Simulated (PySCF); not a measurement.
B(Me)(Vi)(NH2), SMILES C=CB(C)N (C3H8BN) (PBE0/def2-SVP optimised geometry):

```
13

B     -0.101    -0.581     0.000
C     -0.909    -1.941     0.002
H     -1.596    -1.985     0.864
H     -0.278    -2.843     0.021
H     -1.550    -1.996    -0.895
C     -0.865     0.797     0.000
C     -0.429     1.911     0.605
H     -1.852     0.847    -0.479
H     -1.005     2.843     0.617
H      0.528     1.938     1.141
N      1.299    -0.581     0.000
H      1.852    -1.427     0.036
H      1.849     0.266    -0.053
```

Method: PBE0/def2-TZVP (PySCF).

**Question.** What are the frontier orbital energies and the dipole moment?

**Answer.** HOMO-2 -8.55 eV, HOMO-1 -8.41 eV, HOMO -7.40 eV, LUMO -0.45 eV, LUMO+1 0.95 eV; dipole moment 1.27 D.

On the same geometry PBE/def2-TZVP in PySCF 2.14.0 gives HOMO-2 -7.18 eV, HOMO-1 -7.04 eV, HOMO -6.24 eV, LUMO -1.43 eV, LUMO+1 0.16 eV; dipole moment 1.33 D.

Meta-Löwdin charges at PBE0/def2-TZVP: B1 0.17, C2 -0.47, H3 0.13, H4 0.11, H5 0.13, C6 -0.21, C7 -0.23, H8 0.11, H9 0.12, H10 0.11, N11 -0.44, H12 0.24, H13 0.24.
